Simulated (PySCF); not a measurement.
One of the candidates below gave these computed data.

All candidates are C6H9Br.

| technique | computed result |
| --- | --- |
| Rotational structure | rotational constants A, B, C: 2.690, 1.354, 1.067 GHz [PBE0-D3(BJ)/def2-SVP] |
| Polarisability | 93.2 au [B3LYP/def2-SVPD] |
| Dipole | 2.29 D [B3LYP/def2-SVPD] |
| UV, first state | lowest singlet excitation: 5.09 eV (243 nm, f = 0.052) [TDDFT B3LYP/def2-SVPD] |
| UV, strongest line | among the 6 lowest singlet transitions: S3 at 5.75 eV (215 nm, f = 0.133) [TDDFT B3LYP/def2-SVPD] |

Gas-phase values; electronic properties from PySCF, density fitting. Levels stand in brackets. Isolated species at its PBE0-D3(BJ)/def2-SVP geometry (one conformer only). The calculation is non-relativistic and has no spin–orbit coupling, an omission that weighs most on bromine.

Question: Which candidate is it?
A. `C=C1CCC[C@@H]1Br`
B. `C=C(Br)C(=C)CC`
C. `BrC1=CCCCC1`
D. `C[C@@H]1C=C[C@]1(C)Br`
E. `Br[C@H]1[C@@H]2CC[C@H]1C2`

Answer: A. It is `C=C1CCC[C@@H]1Br`. Numbering: `[CH2:1]=[C:2]1[CH2:3][CH2:4][CH2:5][C@@H:6]1[Br:7]`. Its formula, C6H9Br, gives 2 degrees of unsaturation: 1 ring and 1 π bond in the structure found. The optimised geometry has point group C1 and is an asymmetric top.

The others, at the same levels:
- `C=C(Br)C(=C)CC` fails: its computed static isotropic polarisability is 97.9 au (against 93.2 au), rotational constant A is 3.563 GHz (against 2.690 GHz) and smallest rotational constant is 0.816 GHz (against 1.067 GHz).
- `Br[C@H]1[C@@H]2CC[C@H]1C2` fails: its computed lowest singlet excitation is 5.98 eV (207 nm, f = 0.001) (against 5.09 eV), strongest line among the 6 lowest singlet transitions is S3 at 7.01 eV (177 nm, f = 0.043) (against S3 at 5.75 eV) and static isotropic polarisability is 87.8 au (against 93.2 au).
- `C[C@@H]1C=C[C@]1(C)Br` fails: its computed lowest singlet excitation is 5.47 eV (227 nm, f = 0.027) (against 5.09 eV), strongest line among the 6 lowest singlet transitions is S3 at 6.15 eV (202 nm, f = 0.063) (against S3 at 5.75 eV) and smallest rotational constant is 1.204 GHz (against 1.067 GHz).
- `BrC1=CCCCC1` fails: its computed lowest singlet excitation is 5.29 eV (234 nm, f = 0.000) (against 5.09 eV), strongest line among the 6 lowest singlet transitions is S2 at 5.96 eV (208 nm, f = 0.155) (against S3 at 5.75 eV) and rotational constant A is 4.589 GHz (against 2.690 GHz).

Each candidate is one conformer, not necessarily the lowest. The conformers computed, where there is a choice (atom-mapped SMILES and torsion angles):
- `[CH2:1]=[C:2]([Br:3])[C:4](=[CH2:5])[CH2:6][CH3:7]`: C1–C2–C4–C5 174°, C2–C4–C6–C7 -76°

The conformers of `C=C1CCC[C@@H]1Br`, `Br[C@H]1[C@@H]2CC[C@H]1C2` and `BrC1=CCCCC1` aren't listed.

Wall times with 16 atoms in the input: TDDFT B3LYP/def2-SVPD (5 runs), 41 s to 2 min each; PBE0-D3(BJ)/def2-SVP geometry optimisation (4 runs), 49 s to 2.7 min each. They ran on one thread of AMD EPYC 9B14 or Arm Neoverse V2 (where recorded). The times give a sense of scale, and aren't a controlled comparison. Some hosts were shared with other jobs, which can slow a run.
